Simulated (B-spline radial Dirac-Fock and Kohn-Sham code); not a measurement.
Th³⁺ 4f5/2: cross section and angular parameters

System: the Th³⁺ ion, 1s2 2s2 2p6 3s2 3p6 3d10 4s2 4p6 4d10 4f14 5s2 5p6 5d10 5f1 6s2 6p6; threshold 376.3 eV (orbital energy of the model). Calculated with an atomic code on a B-spline grid, using Dirac-Hartree-Slater photoionisation with a Latter tail; cross sections with all multipoles, angular parameters from the dipole term and its interference with E2.

The run's input, task.json:

```json
{"items": [{
  "Z": 90,
  "q": 3,
  "cfg": [[1, 0, 2], [2, 0, 2], [2, 1, 6], [3, 0, 2], [3, 1, 6], [3, 2, 10], [4, 0, 2], [4, 1, 6], [4, 2, 10], [4, 3, 14], [5, 0, 2], [5, 1, 6], [5, 2, 10], [5, 3, 1], [6, 0, 2], [6, 1, 6]],
  "A": 232,
  "rrms": 5.7848,
  "do": "xps",
  "hv": [60, 63.7, 203.0, 292.0, 447.0, 458.0, 577.0, 600, 617.0, 635.0, 731.0, 768.0, 890.0, 1000, 1253.6, 1380.0, 1486.9, 1640.0, 1870.0, 1910.0, 2984.4, 3570.0, 3800.0, 5410.0, 5414.7, 6000, 6190.0, 8750.0, 13300.0, 13600.0]
}]}
```

Run with: `python xray2_run.py task.json out`

For linearly polarised light dσ/dΩ = σ/(4π) [1 + β P₂(cos θ) + (δ + γ cos²θ) sin θ cos φ], with θ from the polarisation vector and φ the angle between the beam and the projection of the electron momentum on the plane normal to the polarisation.

```
hν (eV)  σ (kb)      β       γ      δ
    447    1200  0.814   0.005  0.001
    458    1360  0.679  -0.001  0.002
    577    1720  0.332  -0.025  0.004
    600    1670  0.345  -0.027  0.005
    617    1630  0.358  -0.029  0.006
    635    1580  0.375  -0.031  0.007
    731       ?      ?       ?      ?
    768    1200  0.521  -0.037  0.015
    890     905  0.639  -0.034  0.023
   1000     702  0.726  -0.026  0.030
 1253.6     405  0.866   0.010  0.045
   1380     314  0.914   0.035  0.053
 1486.9     256  0.947   0.058  0.058
   1640     195  0.984   0.095  0.066
   1870     133  1.023   0.155  0.078
   1910     125  1.029   0.166  0.080
 2984.4    30.3  1.074   0.461  0.126
   3570    16.5  1.063   0.611  0.149
   3800    13.3  1.056   0.667  0.158
   5410    3.71  0.992   1.001  0.219
 5414.7    3.70  0.992   1.002  0.219
   6000    2.52  0.966   1.103  0.241
   6190    2.24  0.958   1.134  0.248
   8750   0.582  0.859   1.475  0.339
  13300   0.105  0.725   1.866  0.488
  13600  0.0958  0.718   1.886  0.497
```

Task: Give the values at 731 eV.

Result: σ = 1300 kb, β = 0.481, γ = -0.036, δ = 0.012.
